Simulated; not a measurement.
Cost and result up the ladder for Ge(NCO)H3 (CH3GeNO) (7 atoms). Charge 0, multiplicity 1. Geometry: r2SCAN-D4/def2-SVP.

Cartesian coordinates in Å:
```
Ge 1.017 0.215 0.291
N -0.634 -0.408 -0.152
C -1.783 -0.418 -0.505
O -2.906 -0.480 -0.845
H 1.555 1.022 -0.895
H 1.879 -1.018 0.565
H 0.872 1.087 1.542
```

The program on 4 threads of INTEL XEON PLATINUM 8581C on a shared host. Times are rough, and most runs start from the orbitals of an earlier one. ωB97M-V/def2-TZVP serves as the yardstick here, not as an exact answer. Differences are given only for rows in sets of like size (and for xTB, whose basis is part of the method), since another set adds its own error. Binding counts from free atoms at the same level (Ge triplet, N quartet, C triplet, O triplet, H doublet; other spins of the atoms weren't run), without zero-point energy or a counterpoise term.

The 6-31G sets use Cartesian d functions. B3LYP takes the VWN-RPA correlation. Correlated methods freeze 12 core orbitals; core or outer-core shells of Ge are correlated, in sets that lack core-valence functions.

Correlated methods converge slowly with the basis.

```tsv
level	functions	binding energy per atom (eV)	difference from ωB97M-V/def2-TZVP (eV)
PBE-D4/def2-TZVPD	195	4.03	0.15
r2SCAN0-D4/def2-TZVP	159	3.78	-0.10
BHLYP-D4/def2-TZVP	159	3.70	-0.19
PBE0-D4/def2-TZVPD	195	3.89	0.00
PBE-D4/def2-TZVP (with forces)	159	4.03	0.15
ωB97M-V/def2-TZVP	159	3.88	0.00
PBE0-D4/def2-TZVP	159	3.89	0.00
MP2/def2-TZVP	159	3.85	-0.03
CAM-B3LYP-D4/def2-TZVP	159	3.91	0.02
BLYP-D4/def2-TZVP	159	3.94	0.06
B3LYP-D4/6-31G	62	3.63	–
ωB97X-V/def2-TZVP	159	3.92	0.03
r2SCAN-D4/def2-TZVPD	195	3.91	0.02
r2SCAN-D4/def2-TZVP	159	3.91	0.02
```

**Question.** Estimate how long each takes.

**Answer.** B3LYP-D4/6-31G 0.6 s; BLYP-D4/def2-TZVP 0.75 s; MP2/def2-TZVP 0.85 s; PBE-D4/def2-TZVP (with forces) 1.1 s; PBE-D4/def2-TZVPD 1.1 s; PBE0-D4/def2-TZVP 1.2 s; r2SCAN-D4/def2-TZVPD 1.4 s; PBE0-D4/def2-TZVPD 1.6 s; BHLYP-D4/def2-TZVP 1.9 s; r2SCAN0-D4/def2-TZVP 1.9 s; CAM-B3LYP-D4/def2-TZVP 2.2 s; r2SCAN-D4/def2-TZVP 2.7 s; ωB97M-V/def2-TZVP 2.8 s; ωB97X-V/def2-TZVP 3 s. On shared hardware such times vary by a factor of up to 3.

Timing: 14 timed runs behind this (inputs of 7 atoms) took 0.6 to 3 s of wall time each (median 1.5 s), on 4 threads of Intel Xeon Platinum 8581C. For example: B3LYP-D4/6-31G single point, 0.6 s; PBE-D4/def2-TZVP single point, 1.1 s; PBE0-D4/def2-TZVP single point, 1.2 s; BHLYP-D4/def2-TZVP single point, 1.9 s; CAM-B3LYP-D4/def2-TZVP single point, 2.2 s; wB97X-V/def2-TZVP single point, 3 s. Launch command: `dft run in.yaml --threads 4 --pin off --events-out ev --progress --plain --max-ram 3916MiB`. The times give a sense of scale, and aren't a controlled comparison. The machines were shared, and the program was a development build.
